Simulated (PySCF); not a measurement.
**[Ce(Cp)]3+ at several levels of theory**

Computed with PySCF 2.14.0 (density fitting, no spin-orbit coupling) at the geometry relaxed with PBE0:

```xyz
11
[Ce(Cp)]3+ (singlet)
Ce    0.0000    0.0000   -0.7342
C     1.2158    0.0000    1.5255
C     0.3757    1.1563    1.5255
C    -0.9836    0.7147    1.5255
C    -0.9836   -0.7146    1.5255
C     0.3757   -1.1563    1.5255
H     2.3189    0.0000    1.5574
H     0.7166    2.2054    1.5574
H    -1.8760    1.3630    1.5574
H    -1.8760   -1.3630    1.5574
H     0.7166   -2.2054    1.5574
```

```
level                                                 basis    state  HOMO (eV)  gap (eV)  charge on Ce1 (e)  population of f-type functions on Ce1 (polarisation alone where 4f lies in the core)  dipole about the centre of mass (D)  largest force component (eV/Å)
 PBE0     Ce lcecp-2-SVP with ECP46, C def2-SVP, H def2-SVP  singlet          –         –               2.11                                                                                  0.04                                 0.07                            0.01
   HF                                              the same  singlet          –         –               2.25                                                                                  0.04                                 0.90                            1.04
 PBE0  Ce lcecp-2-TZVP with ECP46, C def2-TZVP, H def2-TZVP  singlet          –         –               2.09                                                                                  0.05                                 0.05                            0.37
```

In the lcecp rows the 4f levels are missing from HOMO and gap, and the state counts the valence alone.

Charges are Mulliken's, which hang on the basis. The relaxation used the grid (50, 194), these runs (75, 302) or, all-electron (x2c bases, spin-free X2C Hamiltonian), (99, 590).

Problem. What does B3LYP with Ce lcecp-2-SVP with ECP46, C def2-SVP, H def2-SVP give here?

Solution. state singlet, charge on Ce1 (e) 2.04, population of f-type functions on Ce1 (polarisation alone where 4f lies in the core) 0.04, dipole about the centre of mass (D) 0.07, largest force component (eV/Å) 0.76. Time: 6.9 s on 2 threads of Arm Neoverse V2 (shared host), from an already converged density.
